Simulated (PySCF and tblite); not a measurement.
Values are calculated unless marked as measured or tabulated.
C₆H₁₁Br, numbered as in [Br:1][CH:2]1[CH2:3][CH2:4][CH2:5][CH2:6][CH2:7]1.

The ensemble was built from 90 distance-geometry starts (ETKDG and KDG, MMFF94s, GFN2-xTB) and rests on PBE0-D3(BJ)/def2-SVP geometries. Weights use B3LYP-D3(BJ)/def2-TZVP (IEF-PCM, chloroform) energies plus GFN2-xTB zero-point and thermal terms (modes under about 100 cm⁻¹ blended into free rotors). Symmetry numbers and mirror images are counted. Conformers within 3 kcal/mol (GFN2-xTB free energy) were kept, 8 at most. (PySCF 2.14, tblite 0.8.)

Rotational constants are equilibrium values for the commonest isotopes; dipoles come from the energy level named and are polarised by its solvent model.

The 6-ring runs over atoms 2–3–4–5–6–7.

```csv
conformer,shape,symmetry
1,6-ring chair (all substituents equatorial),Cs
2,6-ring chair (Br1 axial),Cs
```

(1) Give the rotational constants and dipole components.

(2) Which type of transition is strongest for conformer 1?

Results:

(1) 
| conformer | A (MHz) | B (MHz) | C (MHz) | abs μa (D) | abs μb (D) | abs μc (D) | κ | Ic−Ia−Ib (u Å²) |
| --- | --- | --- | --- | --- | --- | --- | --- | --- |
| 1 | 4306 | 895 | 777 | 3.17 | 0.00 | 0.45 | -0.93 | -31.2 |
| 2 | 3092 | 1171 | 1070 | 2.53 | 0.00 | 1.49 | -0.90 | -122.8 |

(2) a-type, since that component is clearly the largest; the top is near-prolate.

Run time: the run behind this (18 atoms in its input) took 4.3 min of wall time on one thread of Arm Neoverse V2. The host was shared, so the time is rough.
